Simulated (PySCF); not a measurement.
Molecule: (GeH3)2PPF2, F2Ge2H6P2.

Numbering as in the mapped SMILES `[F:1][P:2]([F:3])[P:4]([GeH3:5])[GeH3:6]`. Each H is labelled by its parent atom.

Geometry PBE0-D3(BJ)/def2-SVP throughout; GIAO in PySCF 2.14.0 with density-fitted response routines, gas phase, one conformer, non-relativistic; equivalent atoms averaged; functional PBE0.

Question: How do the shifts δ (against CFCl3, H3PO4, GeMe4, TMS at the same level) depend on the basis set? (ppm; last column core-seconds on 1 thread of an Arm Neoverse V2, shared host)

Answer: 
```
basis set  functions   F1/F3     P2      P4  Ge5/Ge6  H(Ge5)/H(Ge6)  core-s
   STO-3G         70  -131.3  241.5  -217.1   -115.6           1.65     6.3
    6-31G        110  -102.7  301.2  -186.3   -156.0           4.20      13
   6-31G*        140   -70.9  304.1  -170.1   -177.5           4.27      17
  cc-pVDZ        148   -69.9  299.1  -167.2   -207.5           4.07      20
 def2-SVP        158   -58.5  294.7  -182.9   -241.9           4.15      17
def2-TZVP        268   -67.2  320.7  -218.5   -238.6           4.26      43
```

Question: Which nucleus moves most, in ppm?

Answer: Ge5/Ge6 (germanium bonded to P, 3 H): from -241.9 ppm with def2-SVP to -115.6 ppm with STO-3G. The smallest spread is 2.61 ppm, at H(Ge5)/H(Ge6).

Question: Taking the largest basis, def2-TZVP (268 functions), as the yardstick, rank the others by their worst heavy-atom deviation.

Answer: def2-SVP 35.6 ppm (158 functions), cc-pVDZ 51.4 ppm (148 functions), 6-31G* 61.2 ppm (140 functions), 6-31G 82.6 ppm (110 functions), STO-3G 123.0 ppm (70 functions).

Relativistic effects, spin–orbit coupling among them, are left out; they matter for Ge and for the light atoms bonded to it.

A small basis that lands close on one nucleus may do so by chance; judge by the trend and by all nuclei.
